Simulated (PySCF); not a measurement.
C₆H₆O.

```xyz
13

C     -0.3961     2.8509     0.0000
C     -0.0845     1.6726     0.0000
C      0.2578     0.3056     0.0000
C     -0.3737    -0.8999     0.0000
C     -1.7626    -1.4025     0.0000
C      1.0048    -1.5085     0.0000
O      1.5737    -0.1587     0.0000
H     -0.6673     3.8906     0.0000
H     -1.9758    -2.0260     0.8864
H     -1.9758    -2.0260    -0.8864
H     -2.4730    -0.5625     0.0000
H      1.3141    -2.0578     0.9055
H      1.3141    -2.0578    -0.9055
```
Charge 0, spin multiplicity 1.

Coordinates come from a r2SCAN-D4/def2-SVP optimisation. The structure was generated by enumeration, and PubChem lists no compound with its InChIKey, so it may never have been made.

Level of theory: B3LYP/pcSseg-1 run with PySCF. Non-relativistic, no solvent.

Computed absolute GIAO shielding of each atom: isotropic value and principal components (ppm):
```json
[
 {"atom": "C1", "σ(iso)": "89.6", "σ11": "22.3", "σ22": "47.2", "σ33": "199.3", "span": "176.9"},
 {"atom": "C2", "σ(iso)": "103.6", "σ11": "4.9", "σ22": "8.6", "σ33": "297.4", "span": "292.5"},
 {"atom": "C3", "σ(iso)": "27.1", "σ11": "-46.0", "σ22": "45.8", "σ33": "81.5", "span": "127.5"},
 {"atom": "C4", "σ(iso)": "42.1", "σ11": "-54.2", "σ22": "46.3", "σ33": "134.1", "span": "188.3"},
 {"atom": "C5", "σ(iso)": "166.5", "σ11": "149.6", "σ22": "169.6", "σ33": "180.2", "span": "30.6"},
 {"atom": "C6", "σ(iso)": "97.7", "σ11": "74.0", "σ22": "80.9", "σ33": "138.3", "span": "64.3"},
 {"atom": "O7", "σ(iso)": "169.7", "σ11": "103.2", "σ22": "154.5", "σ33": "251.6", "span": "148.4"},
 {"atom": "H8", "σ(iso)": "28.1", "σ11": "24.5", "σ22": "24.6", "σ33": "35.2", "span": "10.7"},
 {"atom": "H9", "σ(iso)": "29.5", "σ11": "25.0", "σ22": "27.6", "σ33": "35.8", "span": "10.8"},
 {"atom": "H10", "σ(iso)": "29.5", "σ11": "25.0", "σ22": "27.6", "σ33": "35.8", "span": "10.8"},
 {"atom": "H11", "σ(iso)": "29.1", "σ11": "25.6", "σ22": "28.6", "σ33": "33.3", "span": "7.8"},
 {"atom": "H12", "σ(iso)": "26.6", "σ11": "24.1", "σ22": "26.0", "σ33": "29.7", "span": "5.6"},
 {"atom": "H13", "σ(iso)": "26.6", "σ11": "24.1", "σ22": "26.0", "σ33": "29.7", "span": "5.6"}
]
```
